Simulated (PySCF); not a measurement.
# How exact exchange moves a shielding

Molecule: SMILES C[NH][GaH2-][NH3+], CH$_{9}$GaN$_{2}$.

Bonds (- single, = double, # triple, : aromatic): C1-N2 1.437 Å, N2-Ga3 1.857 Å, Ga3-N4 2.179 Å. C1 carries H5, H6, H7; N2 carries H8; Ga3 carries H9, H10; N4 carries H11, H12, H13. Formal charges: Ga3 -1, N4 +1.

GIAO shieldings (ppm, equivalent atoms averaged) in PySCF 2.14.0 with density-fitted response routines on the PBE0-D3(BJ)/def2-SVP geometry, basis pcSseg-2, gas phase, non-relativistic:

| functional | exact exchange (%) | σ(C1) | σ(N2) | σ(Ga3) |
| --- | --- | --- | --- | --- |
| BLYP | 0 | 134.0 | 203.5 | 1406.1 |
| BP86 | 0 | 138.6 | 212.8 | 1406.5 |
| PBE | 0 | 139.0 | 211.7 | 1414.6 |
| B3LYP | 20 | 140.0 | 219.1 | 1456.2 |
| mPW1PW91 | 25 | 145.0 | 228.7 | 1475.8 |
| BHandHLYP | 50 | 147.2 | 235.4 | 1531.9 |
| HF | 100 | 157.3 | 255.2 | 1654.0 |

Q: Fit each shielding as a line in the percentage of exact exchange.

A: σ(C1) = 137.4 + 0.20 x (rms 1.9 ppm); σ(N2) = 210.8 + 0.46 x (rms 3.9 ppm); σ(Ga3) = 1409.6 + 2.45 x (rms 3.3 ppm). The functionals also differ in their semilocal parts, which the line can't hold; Hartree–Fock has no correlation at all.

Q: What does the line predict for PBE0 (25 %), and what does the run give?

A: σ(C1): 142.4 predicted, 145.7 computed; σ(N2): 222.3 predicted, 229.2 computed; σ(Ga3): 1470.8 predicted, 1478.9 computed ppm.

Cost: 8 timed runs behind this (inputs of 13 atoms) took 52 to 76 s of wall time each (median 64 s), on one thread of Arm Neoverse V1. Among them: HF/pcSseg-2 NMR shielding, 52 s; mPW1PW91/pcSseg-2 NMR shielding, 63 s; BLYP/pcSseg-2 NMR shielding, 68 s; BP86/pcSseg-2 NMR shielding, 76 s. The times give a sense of scale, and aren't a controlled comparison. The hosts were shared with other jobs.
